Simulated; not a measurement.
A geometry optimisation was started from the structure below. F3Ge (intended: SMILES [F][Ge]([F])[F]), every atom displaced at random, sigma 0.20 A.

```xyz
4

F     -1.2647    -1.3463    -0.3113
Ge     0.1972    -0.0182     0.9884
F      1.5944    -0.2586    -0.0990
F     -0.5269     1.6230    -0.5781
```
Charge 0, spin multiplicity 2.

Q: What does the optimisation end at, by PBE/def2-TZVP, unrestricted?

A: After 8 energy evaluations the energy has fallen by 82.9 kcal/mol and the intended bonds are there. Against the start: Newly counted as bonds: F1–Ge2 (2.36 → 1.75 Å), Ge2–F4 (2.38 → 1.75 Å). The end point (C3v): minimum.

Final geometry:
```xyz
4

F     -1.0640    -1.2289    -0.1197
Ge    -0.0347     0.0491     0.4909
F      1.5959    -0.3326    -0.0193
F     -0.4972     1.5122    -0.3519
```

At the end point <S²> = 0.75. Bonds are judged by distance (1.2 times the sum of covalent radii, 1.32 for bridging hydrogen, 1.5 where pieces are held stiffly; atoms across a flat four-ring of two O, N, S or halogen bridges, and doubly bridged s-block atoms, are not joined).
